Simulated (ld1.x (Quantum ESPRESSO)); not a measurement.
# Pseudopotential generation for germanium: ultrasoft, PBEsol, scalar-relativistic.

- Element: Ge (Z = 32)
- Generator: ld1.x (Quantum ESPRESSO) 7.5
- Type: ultrasoft
- Functional: PBEsol
- Relativity: scalar-relativistic
- Frozen core: [Ar]
- Valence charge: 14
- Reference configuration: 3d10 4s2 4p2
- Partial waves: 4s (bound): rcut 1.20, rcutus 1.55 bohr; 4s channel at 0.5 Ry: rcut 1.20, rcutus 1.55 bohr; 4p (bound): rcut 1.70, rcutus 2.78 bohr; 4p channel at 2.45 Ry: rcut 1.70, rcutus 2.78 bohr; 3d (bound): rcut 0.90, rcutus 1.05 bohr; 3d channel at -1.7 Ry: rcut 0.90, rcutus 1.05 bohr
- Local potential: all-electron potential smoothed inside 1.90 bohr (lloc = -1)
- Core correction: Bessel-smoothed model core inside 0.75 bohr
- Augmentation charge: built from norm-conserving waves at rcut, not smoothed further

All-electron outer shells of the reference configuration (PBEsol, scalar-relativistic, ld1.x):

| shell | level (eV) | outermost node (bohr) | outermost maximum (bohr) |
| --- | --- | --- | --- |
| 3s | -168.12 | 0.26 | 0.54 |
| 3p | -115.43 | 0.23 | 0.54 |
| 3d | -29.31 | – | 0.50 |
| 4s | -11.74 | 0.77 | 1.75 |
| 4p | -3.90 | 0.82 | 2.22 |

(1) Estimate the cutoffs (Ry, on a coarse ladder) from which the occupation-weighted sum of valence levels, in a spherical-Bessel basis at the reference potential, stays within 10 and 1 mRy of its value at 400 Ry.

(2) What does a ghost test show?

(3) Is the overlap operator S = 1 + Σ q|β⟩⟨β| positive definite (Bessel basis up to 400 Ry)?

(4) Which valence shell sets the plane-wave cutoff?

(5) Tests: 3d10 4s2 4p1; 3d10 4s2 4p0; 3d10 4s1 4p0; 3d10 4s2 4p2.3; 3d10 4s0 4p4; 3d10 4s1 4p3; 3d9 4s2 4p2. Which has the largest error in its energy relative to the reference configuration, and how large is it?

Results:

(1) 140 Ry and 230 Ry.

(2) No extra level below or beside the all-electron valence levels (s, p, d, f tested).

(3) Yes: its lowest eigenvalue is 0.15 (p channel).

(4) 3d: its level needs 140 Ry to come within 1 mRy, against 18 Ry for 4s.

(5) 3d9 4s2 4p2, with -451 meV (all-electron minus pseudo) on +38.69 eV.

The calculation behind this needed 1.8 s of wall time on one thread (processor not recorded).
